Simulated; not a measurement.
Consider the formal exchange of groups at a C–Si bond: `CO[Si](C)(N)O` + `N[SiH](N)N` → `C[Si](N)(N)N` + `CO[SiH](N)O`.

Gas-phase electronic energies from the program, PBE0-D4/def2-TZVP geometries. CCSD(T)/CBS adds triple-zeta CCSD(T) − MP2 to the extrapolated MP2 energy (def2 sets, frozen cores). Functionals use def2-TZVPP. B3LYP here is the variant with VWN-RPA as its local correlation; programs differ in this. One conformer a species, not always the lowest.

| level | ΔE (kJ/mol) |
| --- | --- |
| PBE-D4 | 5.4 |
| PBE0-D4 | 5.6 |
| B3LYP-D4 | 5.2 |
| r2SCAN | 5.0 |
| PBE0 | 5.2 |
| CCSD(T)/def2-TZVPP | 4.1 |
| HF/def2-QZVPP | 3.8 |
| MP2/CBS(def2) | 3.8 |

Task: What does CCSD(T)/CBS give? (An estimate is asked.)

Result: Computed: +4.2 kJ/mol. The listed levels differ from it by 1.2, 1.4, 1.0, 0.8, 1.0, -0.1, -0.4, -0.4 kJ/mol.

Largest T1 diagnostic among the species: 0.011.

CCSD(T)/CBS has its own doubt, a few kJ/mol and more with outer-core shells, so smaller differences from it don't rank the levels.

Wall times of runs on species here: PBE0-D4/def2-TZVP vibrational analysis (3 runs), 89 s to 2.9 min each. They ran on 4 threads of Arm Neoverse V1 or Intel Xeon at 2.8 GHz. Shared hosts; development build.
